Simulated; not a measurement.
At77+, configuration [He] 2s2 2p4.

All-electron calculation, Dirac Kohn-Sham, PBE, spin-unpolarised, spherical densities, finite nucleus; open shells fill j = l - 1/2 first; Fermi nuclear charge, rms radius 5.5391 fm. Program: a radial shooting solver on a logarithmic mesh with Libxc functionals.

Energy parts (eV):
| part | energy |
|---|---|
| total | -368815.14 |
| kinetic | 463871.57 |
| electron-nucleus | -847429.57 |
| Hartree | 18500.94 |
| exchange-correlation | -3758.07 |

Orbitals (lengths in bohr, moments of r in powers of bohr):
orbital  occ.  eigenvalue (eV)  <1/r>
1s1/2       2        -104179.5  107.3
2s1/2       2        -25059.61  27.36
2p1/2       2        -24602.74  27.25
2p3/2       2        -21851.38  21.34

The highest occupied level is 2p3/2 at -21851 eV. Summed over all electrons, <r^2> = 0.02486 bohr^2, which gives a Langevin (diamagnetic) susceptibility term of -0.0197 x 10^-6 cm^3/mol. The electron density at the nucleus is 3.379e+06 e/bohr^3.

The run behind this took 0.03 s (wall time) on one thread (processor not recorded).
